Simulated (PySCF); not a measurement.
A series of related molecules.

All values: wB97X-D/def2-SVPD (PySCF) at GFN2-xTB geometries, gas phase, one conformer each. Core orbitals are frozen in the response; Δα² is half the sum of the squared differences of the principal polarisabilities.

Question: Rank by mean static polarisability, highest first.
A. `n1[nH]cpc1`
B. `CCCn1cpcn1`
C. `Clc1n[nH]cp1`
D. `c1(pcn[nH]1)C#N`
E. `C=Cn1cpcn1`
F. `C1=NN(C2CC2)C=P1`

Answer: B (14.10 Å³), F (13.57 Å³), E (12.97 Å³), D (11.28 Å³), C (10.76 Å³), A (8.66 Å³).

Question: Rank by dipole moment, lowest first.
A. `N#CC1=PC=NN1`
B. `[CH2:1]=[CH:2][c:3]1[nH:4][n:5][cH:6][p:7]1` with C1–C2–C3–N4 180°
C. `[CH3:1][CH2:2][c:3]1[nH:4][n:5][cH:6][p:7]1` with C1–C2–C3–N4 -83°
D. `c1pc(n[nH]1)Cl`
E. `[CH2:1]=[CH:2][n:3]1[cH:4][p:5][cH:6][n:7]1` with C1–C2–N3–C4 180°

Answer: E (2.04 D), B (2.53 D), A (2.78 D), C (2.98 D), D (3.85 D).

All values together:

| SMILES | change | formula | μ (D) | HOMO (eV) | LUMO (eV) | α (Å³) | Δα (Å³) | electrons | α per electron (Å³) |
| --- | --- | --- | --- | --- | --- | --- | --- | --- | --- |
| c1n[nH]cp1 | parent | C2H3N2P | 2.40 | -8.88 | 1.11 | 8.66 | 4.04 | 44 | 0.197 |
| CCCn1cpcn1 | H replaced by nPr | C5H9N2P | 2.96 | -8.59 | 1.23 | 14.10 | 5.63 | 68 | 0.207 |
| Clc1n[nH]cp1 | H replaced by Cl | C2H2ClN2P | 3.85 | -9.03 | 0.74 | 10.76 | 5.73 | 60 | 0.179 |
| C=Cn1cpcn1 | H replaced by vinyl | C4H5N2P | 2.04 | -8.52 | 0.41 | 12.97 | 9.49 | 58 | 0.224 |
| N#Cc1[nH]ncp1 | H replaced by CN | C3H2N3P | 2.78 | -9.57 | -0.58 | 11.28 | 7.53 | 56 | 0.201 |
| CCc1[nH]ncp1 | H replaced by C2H5 | C4H7N2P | 2.98 | -8.54 | 1.25 | 12.35 | 5.03 | 60 | 0.206 |
| [SiH3]n1cpcn1 | H replaced by SiH3 | C2H5N2PSi | 2.39 | -8.79 | 1.01 | 12.58 | 6.31 | 60 | 0.210 |
| c1nn(C2CC2)cp1 | H replaced by cPr | C5H7N2P | 2.93 | -8.65 | 1.14 | 13.57 | 6.50 | 66 | 0.206 |
| Cc1[nH]ncp1 | H replaced by CH3 | C3H5N2P | 2.91 | -8.58 | 1.25 | 10.58 | 4.96 | 52 | 0.203 |
| C=Cc1[nH]ncp1 | H replaced by vinyl | C4H5N2P | 2.53 | -8.29 | 0.09 | 12.83 | 8.40 | 58 | 0.221 |

Conformers: `[CH3:1][CH2:2][CH2:3][n:4]1[cH:5][p:6][cH:7][n:8]1` with C1–C2–C3–N4 -67°, C2–C3–N4–C5 97°; `[CH2:1]=[CH:2][n:3]1[cH:4][p:5][cH:6][n:7]1` with C1–C2–N3–C4 180°; `[CH3:1][CH2:2][c:3]1[nH:4][n:5][cH:6][p:7]1` with C1–C2–C3–N4 -83°; `[cH:1]1[n:2][n:3]([CH:4]2[CH2:5][CH2:6]2)[cH:7][p:8]1` with N2–N3–C4–C5 119°; `[CH2:1]=[CH:2][c:3]1[nH:4][n:5][cH:6][p:7]1` with C1–C2–C3–N4 180°.

Question: Give the shifts from the parent, `c1n[nH]cp1`.

Answer: 
```json
{"SMILES": "CCCn1cpcn1", "change in μ (D)": "+0.56", "change in HOMO (eV)": "+0.29", "change in LUMO (eV)": "+0.12", "change in mean α (Å³)": "+5.44"}
{"SMILES": "Clc1n[nH]cp1", "change in μ (D)": "+1.45", "change in HOMO (eV)": "-0.15", "change in LUMO (eV)": "-0.37", "change in mean α (Å³)": "+2.10"}
{"SMILES": "C=Cn1cpcn1", "change in μ (D)": "-0.36", "change in HOMO (eV)": "+0.36", "change in LUMO (eV)": "-0.70", "change in mean α (Å³)": "+4.31"}
{"SMILES": "N#Cc1[nH]ncp1", "change in μ (D)": "+0.38", "change in HOMO (eV)": "-0.69", "change in LUMO (eV)": "-1.69", "change in mean α (Å³)": "+2.62"}
{"SMILES": "CCc1[nH]ncp1", "change in μ (D)": "+0.58", "change in HOMO (eV)": "+0.34", "change in LUMO (eV)": "+0.14", "change in mean α (Å³)": "+3.69"}
{"SMILES": "[SiH3]n1cpcn1", "change in μ (D)": "-0.01", "change in HOMO (eV)": "+0.09", "change in LUMO (eV)": "-0.10", "change in mean α (Å³)": "+3.92"}
{"SMILES": "c1nn(C2CC2)cp1", "change in μ (D)": "+0.53", "change in HOMO (eV)": "+0.23", "change in LUMO (eV)": "+0.03", "change in mean α (Å³)": "+4.91"}
{"SMILES": "Cc1[nH]ncp1", "change in μ (D)": "+0.51", "change in HOMO (eV)": "+0.30", "change in LUMO (eV)": "+0.14", "change in mean α (Å³)": "+1.92"}
{"SMILES": "C=Cc1[nH]ncp1", "change in μ (D)": "+0.13", "change in HOMO (eV)": "+0.59", "change in LUMO (eV)": "-1.02", "change in mean α (Å³)": "+4.17"}
```

Question: How closely does the mean polarisability follow the number of electrons in this set?

Answer: The correlation coefficient is 0.90; α per electron runs from 0.179 to 0.224 Å³.

Cost: 10 timed runs behind this (TDDFT wB97X-D/def2-SVPD; inputs of 8 to 17 atoms) took 18 s to 1.8 min of wall time each (median 49 s), on one thread of various Arm Neoverse and Intel Xeon processors (where recorded). Some hosts were shared with other jobs.
